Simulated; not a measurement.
Program: an electronic-structure code.

input.yaml

```yaml
crystal:
  periodic: [false, false, false]
  atoms:
    - { symbol: S, position_ang: [-1.976644, -0.446632, -0.235514] }
    - { symbol: C, position_ang: [-0.459198, -0.30744, 0.754529] }
    - { symbol: O, position_ang: [0.492963, 0.585374, 0.206543] }
    - { symbol: B, position_ang: [1.348765, 0.178651, -0.750643] }
    - { symbol: Cl, position_ang: [2.445158, 1.374417, -1.42955] }
    - { symbol: H, position_ang: [-2.403204, 0.816044, -0.010261] }
    - { symbol: H, position_ang: [-0.697275, 0.050521, 1.765756] }
    - { symbol: H, position_ang: [-0.060742, -1.333905, 0.815653] }
    - { symbol: H, position_ang: [1.398578, -0.963428, -1.133712] }
basis:
  gaussian: { orbitals: def2-SVP }
hamiltonian:
  xc: r2scan
  dispersion: d4
neb:
  order_check: false
  images: 7
  f_tol: 0.05
  max_iterations: 6
  initial_path: idpp
  final_atoms:
    - { symbol: S, position_ang: [-1.92598366, -0.40600671, -0.35624165] }
    - { symbol: C, position_ang: [-0.44676886, -0.35945577, 0.69515527] }
    - { symbol: O, position_ang: [0.4900155, 0.63146174, 0.30976606] }
    - { symbol: B, position_ang: [1.41108607, 0.48110164, -0.65868837] }
    - { symbol: Cl, position_ang: [1.61117746, -1.04881019, -1.53003872] }
    - { symbol: H, position_ang: [-2.44284306, 0.76368021, 0.08251549] }
    - { symbol: H, position_ang: [-0.72794334, -0.14757507, 1.73538351] }
    - { symbol: H, position_ang: [-0.00923751, -1.36792655, 0.62579111] }
```

Launched with:

```bash
$ dft run input.yaml --threads 2 --pin off --max-ram 3072MiB --backend cpu --events-out ev --progress --plain --runs-dir out
```

**Question.** What does the program answer?

**Answer.** The program refused the input.

```
Error: invalid value for `neb.final_atoms`: lists 8 atoms but crystal.atoms has 9 — the final endpoint must contain the same atoms in the same order
```

The r2SCAN-D4/def2-SVP path search behind this (9 atoms in its input) lasted 0.03 s of wall time on 2 threads of Arm Neoverse V1. The host was shared, so the time is rough. The program was a development build.
